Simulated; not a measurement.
Gas-phase electronic energies from the program, PBE0-D4/def2-TZVP geometries. CCSD(T)/CBS is the MP2 limit (def2-TZVPP, def2-QZVPP) plus CCSD(T) − MP2 in def2-TZVPP, frozen cores. Each species was taken in one conformer, which may not be the lowest.

Consider the isomerisation: `C=CC(=O)OCCCC` → `CC(=O)/C=C(\O)C(C)C`.

```
              species  CCSD(T)/CBS(def2) energy (Eh)
      `C=CC(=O)OCCCC`                     -423.93245
`CC(=O)/C=C(\O)C(C)C`                     -423.95058
```

(1) Work out ΔE.

Largest T1 diagnostic among the species: 0.015.

Answers

(1) ΔE = (-423.95058) − (-423.93245) = -0.01813 Eh = -0.49 eV.

From PBE to PBE0 (25 % exact exchange), in def2-TZVPP and without D4, ΔE moves by +0.06 eV. At CCSD(T), def2-SVP lies +0.07 eV from the extrapolated value and def2-TZVPP +0.02 eV.

Wall times of runs on species here: PBE0-D4/def2-TZVP relaxation (2 runs), 28 to 37 s each. They ran on one NVIDIA H100 GPU, with 4 to 5 threads of AMD EPYC 7R13. Shared hosts and GPUs; development build.
